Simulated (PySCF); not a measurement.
Atom-mapped SMILES (the numbers label the heavy atoms): `[CH:1]#[C:2][GeH2:3][CH:4]=[O:5]`; H(Xn) means a hydrogen on atom n.

Geometry: PBE0-D3(BJ)/def2-SVP; GIAO shifts from PySCF, gas phase, non-relativistic, averaged over equivalent atoms.

At PBE0/6-31G* (96 basis functions, 8.5 s wall time on 1 thread of an Arm Neoverse V1, shared host):
```tsv
atoms	δ (ppm)
C4	217.9
C1	93.1
C2	71.3
Ge3	-191.4
O5	804.7
H(C4)	12.01
H(Ge3)	4.47
H(C1)	2.24
```

References, each an isolated molecule treated in the same way: TMS for $^{13}$C (194.14 ppm), $^{1}$H (31.96 ppm); $^{73}$Ge (1540.98 ppm) against GeMe4; $^{17}$O (324.18 ppm) against H2O.

Predict the values at KT2/pcSseg-2 on the same geometry.

Answers


```
 atoms  δ at KT2/pcSseg-2  change
    C4              228.1   +10.2
    C1               95.9    +2.8
    C2               74.9    +3.6
   Ge3             -267.8   -76.4
    O5              805.4    +0.7
 H(C4)              12.04   +0.03
H(Ge3)               4.48   +0.01
 H(C1)               2.46   +0.22
```

δ = σ(ref) − σ, references computed at the same level: $^{13}$C (182.28 ppm), $^{1}$H (31.18 ppm) against TMS; GeMe4 for $^{73}$Ge (1331.31 ppm); H2O for $^{17}$O (324.36 ppm).

The largest change is at Ge3 (germanium bonded to 2 C, 2 H). Cost: 263 basis functions, 40 s wall time on 1 thread of an Arm Neoverse V1, shared host. The order of the carbon signals is the same at both levels.

Relativistic effects, spin–orbit coupling among them, are left out; they matter for Ge and for the light atoms bonded to it. Unscaled 17O shifts of doubly bonded oxygen tend to come out too high, by tens of ppm or more. Experimental scales use liquid or dissolved standards, which lie at an offset from isolated H2O (liquid H2O: subtract about 36 ppm).
